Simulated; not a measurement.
Values are calculated unless marked as measured or tabulated.
Problem. Valence configurations of Po3+. Level of theory: Dirac Kohn-Sham, PBE, spin-unpolarised, spherical densities, finite nucleus; open shells fill j = l - 1/2 first; Fermi nuclear charge, rms radius 5.5628 fm (a radial shooting solver on a logarithmic mesh with Libxc functionals). Order these by energy: [Xe] 4f13.5 5d9 6s2 6p2.5; [Hg] 6p1; [Xe] 4f14 5d9 6s1.5 6p2.5; [Xe] 4f13.5 5d10 6p3.5; [Xe] 4f13.5 5d10 6s2 6p1.5; [Xe] 4f14 5d10 6s1.5 6p1.5; [Xe] 4f14 5d10 6s1 6p2; [Xe] 4f14 5d8 6s2 6p3; [Xe] 4f14 5d9 6s2 6p2; [Xe] 4f13 5d10 6s2 6p2.

Solution. From the lowest, in eV above it: [Hg] 6p1 0.000; [Xe] 4f14 5d10 6s1.5 6p1.5 5.432; [Xe] 4f14 5d10 6s1 6p2 10.888; [Xe] 4f14 5d9 6s2 6p2 29.085; [Xe] 4f14 5d9 6s1.5 6p2.5 36.725; [Xe] 4f14 5d8 6s2 6p3 65.098; [Xe] 4f13.5 5d10 6s2 6p1.5 85.448; [Xe] 4f13.5 5d10 6p3.5 113.86; [Xe] 4f13.5 5d9 6s2 6p2.5 118.88; [Xe] 4f13 5d10 6s2 6p2 175.61. NIST lists [Hg] 6p1 as the ground configuration; this level of theory agrees among the configurations tried. The energies are those of spherical spin-averaged densities, not of single terms.

Timing: 10 timed runs behind this took 0.16 to 0.17 s of wall time each (median 0.16 s), on one thread (processor not recorded).
